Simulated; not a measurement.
Species: No51+. Configuration: [Kr] 4d10 4f5 (the NIST ground configuration).

Method: scalar-relativistic Kohn-Sham, BLYP, spin-polarised, spherical densities, finite nucleus; open shells are filled with parallel spins first (spin-orbit coupling, left out, can overturn this in heavy ions); Fermi nuclear charge, rms radius 5.9 fm (estimated from 0.836 A^(1/3) + 0.57 fm); computed with a radial shooting solver on a logarithmic mesh with Libxc functionals.

Energy parts (eV):
total: -946868.54
kinetic: 1180539.90
electron-nucleus: -2324883.36
Hartree: 210326.71
exchange-correlation: -12851.79

Orbitals (lengths in bohr, moments of r in powers of bohr; r(max) is where P^2 peaks):
orbital,occ.,eigenvalue (eV),<r>,r(max),<1/r>,<r^4>
1s up,1,-152370.1,0.01161,0.006633,149.8,1.105e-07
1s down,1,-152370.1,0.01161,0.006633,149.8,1.105e-07
2s up,1,-31626.13,0.04869,0.04084,35.40,0.00001430
2s down,1,-31625.77,0.04869,0.04084,35.40,0.00001430
2p up,3,-25669.87,0.04690,0.03612,27.63,0.00001471
2p down,3,-25669.50,0.04690,0.03612,27.64,0.00001470
3s up,1,-9984.326,0.1256,0.1164,12.95,0.0004929
3s down,1,-9974.890,0.1255,0.1163,12.96,0.0004916
3p up,3,-8361.514,0.1320,0.1218,10.82,0.0006369
3p down,3,-8351.038,0.1319,0.1217,10.83,0.0006350
3d up,5,-7186.177,0.1206,0.1000,9.892,0.0004943
3d down,5,-7177.965,0.1205,0.09996,9.902,0.0004920
4s up,1,-4235.967,0.2597,0.2526,5.948,0.008098
4s down,1,-4222.438,0.2599,0.2527,5.937,0.008129
4p up,3,-3673.396,0.2796,0.2723,5.144,0.01112
4p down,3,-3661.244,0.2799,0.2724,5.134,0.01117
4d up,5,-3213.059,0.2817,0.2706,4.715,0.01213
4d down,5,-3200.916,0.2822,0.2708,4.704,0.01221
4f up,5,-2797.553,0.2606,0.2235,4.423,0.009373
4f down,0,-2782.727,0.2612,0.2239,4.416,0.009476

The highest occupied level is 4f up at -2797.6 eV. Spin moment in Bohr magnetons: 5.

Run time: the calculation behind this took 0.27 s on one thread (processor not recorded).
